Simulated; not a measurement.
Values are calculated unless marked as measured or tabulated.
The californium ion Cf8+, 90 electrons, occupied as [Xe] 4f14 5d10 5f(5/2: 5, 7/2: 0) 6s1 6p6 (not the ground configuration).

Level of theory: Dirac Kohn-Sham, PBE, spin-unpolarised, spherical densities, finite nucleus; Fermi nuclear charge, rms radius 5.84 fm (estimated from 0.836 A^(1/3) + 0.57 fm) (a radial shooting solver on a logarithmic mesh with Libxc functionals).

Energy parts (eV):
| part | energy |
|---|---|
| total | -899568.14 |
| kinetic | 1141945.94 |
| electron-nucleus | -2347932.19 |
| Hartree | 320953.25 |
| exchange-correlation | -14535.13 |

Orbitals (lengths in bohr, moments of r in powers of bohr; r(max) is where P^2 peaks; r(90%) holds 90 % of the orbital's charge):
orbital	occ.	eigenvalue (eV)	<r>	r(90%)	r(max)
1s1/2	2	-135234.9	0.01240	0.0231	0.007213
2s1/2	2	-25987.77	0.05117	0.0814	0.04398
2p1/2	2	-25154.25	0.04100	0.0700	0.03075
2p3/2	4	-19888.80	0.05209	0.0848	0.04050
3s1/2	2	-6787.430	0.1336	0.198	0.1246
3p1/2	2	-6398.735	0.1250	0.190	0.1148
3p3/2	4	-5165.522	0.1448	0.217	0.1340
3d3/2	4	-4550.243	0.1244	0.193	0.1025
3d5/2	6	-4309.673	0.1301	0.201	0.1075
4s1/2	2	-1886.057	0.2887	0.414	0.2764
4p1/2	2	-1705.810	0.2858	0.414	0.2716
4p3/2	4	-1373.911	0.3239	0.467	0.3080
4d3/2	4	-1087.910	0.3181	0.470	0.2948
4d5/2	6	-1028.315	0.3291	0.486	0.3049
4f5/2	6	-651.7567	0.3128	0.481	0.2555
4f7/2	8	-635.4068	0.3181	0.489	0.2599
5s1/2	2	-527.4298	0.5883	0.829	0.5643
5p1/2	2	-453.5726	0.6062	0.860	0.5763
5p3/2	4	-368.1897	0.6838	0.969	0.6485
5d3/2	4	-258.8427	0.7442	1.07	0.6871
5d5/2	6	-245.7851	0.7692	1.11	0.7093
6s1/2	1	-167.9132	1.206	1.69	1.145
6p1/2	2	-142.8247	1.293	1.82	1.217
6p3/2	4	-123.7902	1.452	2.04	1.370
5f5/2	5	-123.1124	0.9647	1.46	0.8221
5f7/2	0	-120.8551	0.9807	1.48	0.8354

The highest occupied level is 5f5/2 at -123.11 eV. The electron density at the nucleus is 1.027e+07 e/bohr^3.

Timing: the run behind this took 0.25 s of wall time on one thread (processor not recorded).
